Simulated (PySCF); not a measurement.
Isomers of C5H9FOS.

All values: PBE0/pcSseg-1 (PySCF) at GFN2-xTB geometries, gas phase, one conformer each.

**Question.** Rank by dipole moment, lowest first.
A. `[CH3:1][S@@:2](=[O:3])[CH2:4][C@H:5]1[CH2:6][C@H:7]1[F:8]` with C1–S2–C4–C5 -178°, S2–C4–C5–C6 -154°
B. `[CH2:1]=[C:2]([S:3][CH3:4])[C@H:5]([F:6])[CH2:7][OH:8]` with C1–C2–S3–C4 3°, C1–C2–C5–F6 22°, C2–C5–C7–O8 -171°, C5–C7–O8–H 59°
C. `[CH3:1][S:2]/[C:3](=[CH:4]\[F:5])[C@@H:6]([CH3:7])[OH:8]` with C1–S2–C3–C4 21°, S2–C3–C6–C7 -60°, C3–C6–O8–H -63°
D. `[O:1]=[S@:2]([CH2:3][F:4])[CH2:5][CH:6]1[CH2:7][CH2:8]1` with O1–S2–C3–F4 -170°, O1–S2–C5–C6 -73°, S2–C5–C6–C7 -155°
E. `[O:1]=[S@@:2]1[CH2:3][CH2:4][CH2:5][C@H:6]([F:7])[CH2:8]1` with O1–S2–C3–C4 -169°, S2–C3–C4–C5 66°, C3–C4–C5–C6 -61°, C4–C5–C6–F7 -177°

**Answer.** C (0.82 D), D (2.20 D), A (2.84 D), B (3.28 D), E (3.65 D).

**Question.** Rank by the highest Hirshfeld charge on any atom, highest value first.
A. `[CH3:1][S:2]/[C:3](=[CH:4]\[F:5])[C@@H:6]([CH3:7])[OH:8]` with C1–S2–C3–C4 21°, S2–C3–C6–C7 -60°, C3–C6–O8–H -63°
B. `[CH2:1]=[C:2]([S:3][CH3:4])[C@H:5]([F:6])[CH2:7][OH:8]` with C1–C2–S3–C4 3°, C1–C2–C5–F6 22°, C2–C5–C7–O8 -171°, C5–C7–O8–H 59°
C. `[O:1]=[S@:2]([CH2:3][F:4])[CH2:5][CH:6]1[CH2:7][CH2:8]1` with O1–S2–C3–F4 -170°, O1–S2–C5–C6 -73°, S2–C5–C6–C7 -155°
D. `[CH3:1][CH2:2]/[C:3](=[CH:4]/[F:5])[S@@:6]([CH3:7])=[O:8]` with C1–C2–C3–C4 -69°, C2–C3–S6–C7 -101°

**Answer.** D (+0.342 e), C (+0.330 e), B (+0.166 e), A (+0.141 e).

**Question.** Rank by LUMO energy, highest first.
A. `[O:1]=[S@:2]([CH2:3][F:4])[CH2:5][CH:6]1[CH2:7][CH2:8]1` with O1–S2–C3–F4 -170°, O1–S2–C5–C6 -73°, S2–C5–C6–C7 -155°
B. `[O:1]=[S@@:2]1[CH2:3][CH2:4][CH2:5][C@H:6]([F:7])[CH2:8]1` with O1–S2–C3–C4 -169°, S2–C3–C4–C5 66°, C3–C4–C5–C6 -61°, C4–C5–C6–F7 -177°
C. `[CH2:1]=[C:2]([S:3][CH3:4])[C@H:5]([F:6])[CH2:7][OH:8]` with C1–C2–S3–C4 3°, C1–C2–C5–F6 22°, C2–C5–C7–O8 -171°, C5–C7–O8–H 59°
D. `[CH3:1][CH2:2]/[C:3](=[CH:4]/[F:5])[S@@:6]([CH3:7])=[O:8]` with C1–C2–C3–C4 -69°, C2–C3–S6–C7 -101°
E. `[CH3:1][S@@:2](=[O:3])[CH2:4][C@H:5]1[CH2:6][C@H:7]1[F:8]` with C1–S2–C4–C5 -178°, S2–C4–C5–C6 -154°

**Answer.** E (0.86 eV), B (0.46 eV), A (0.31 eV), C (0.02 eV), D (-0.49 eV).

All values together:

```
                   SMILES  μ (D)  HOMO (eV)  LUMO (eV)  lowest IAO charge (e)  highest IAO charge (e)  lowest Hirshfeld charge (e)  highest Hirshfeld charge (e)
    O=[S@@]1CCC[C@H](F)C1   3.65      -6.79       0.46             -0.906 (O)              +1.084 (S)                   -0.370 (O)                    +0.337 (S)
         O=[S@](CF)CC1CC1   2.20      -6.82       0.31             -0.908 (O)              +1.070 (S)                   -0.367 (O)                    +0.330 (S)
     CC/C(=C/F)[S@@](C)=O   3.25      -6.75      -0.49             -0.893 (O)              +1.110 (S)                   -0.345 (O)                    +0.342 (S)
     CS/C(=C\F)[C@@H](C)O   0.82      -6.39       0.21             -0.544 (O)              +0.344 (H)                   -0.232 (O)                    +0.141 (H)
        C=C(SC)[C@H](F)CO   3.28      -6.53       0.02             -0.536 (O)              +0.346 (H)                   -0.229 (O)                    +0.166 (H)
C[S@@](=O)C[C@H]1C[C@H]1F   2.84      -6.58       0.86             -0.912 (O)              +1.092 (S)                   -0.374 (O)                    +0.340 (S)
```

Conformers: `[O:1]=[S@@:2]1[CH2:3][CH2:4][CH2:5][C@H:6]([F:7])[CH2:8]1` with O1–S2–C3–C4 -169°, S2–C3–C4–C5 66°, C3–C4–C5–C6 -61°, C4–C5–C6–F7 -177°; `[O:1]=[S@:2]([CH2:3][F:4])[CH2:5][CH:6]1[CH2:7][CH2:8]1` with O1–S2–C3–F4 -170°, O1–S2–C5–C6 -73°, S2–C5–C6–C7 -155°; `[CH3:1][CH2:2]/[C:3](=[CH:4]/[F:5])[S@@:6]([CH3:7])=[O:8]` with C1–C2–C3–C4 -69°, C2–C3–S6–C7 -101°; `[CH3:1][S:2]/[C:3](=[CH:4]\[F:5])[C@@H:6]([CH3:7])[OH:8]` with C1–S2–C3–C4 21°, S2–C3–C6–C7 -60°, C3–C6–O8–H -63°; `[CH2:1]=[C:2]([S:3][CH3:4])[C@H:5]([F:6])[CH2:7][OH:8]` with C1–C2–S3–C4 3°, C1–C2–C5–F6 22°, C2–C5–C7–O8 -171°, C5–C7–O8–H 59°; `[CH3:1][S@@:2](=[O:3])[CH2:4][C@H:5]1[CH2:6][C@H:7]1[F:8]` with C1–S2–C4–C5 -178°, S2–C4–C5–C6 -154°.

Timing: 6 timed runs behind this (PBE0/pcSseg-1 NMR shielding; inputs of 17 atoms) needed 24 to 49 s of wall time each (median 28 s), on one thread of AMD EPYC 7R43 or Arm Neoverse V1 (where recorded). Some hosts were shared with other jobs.
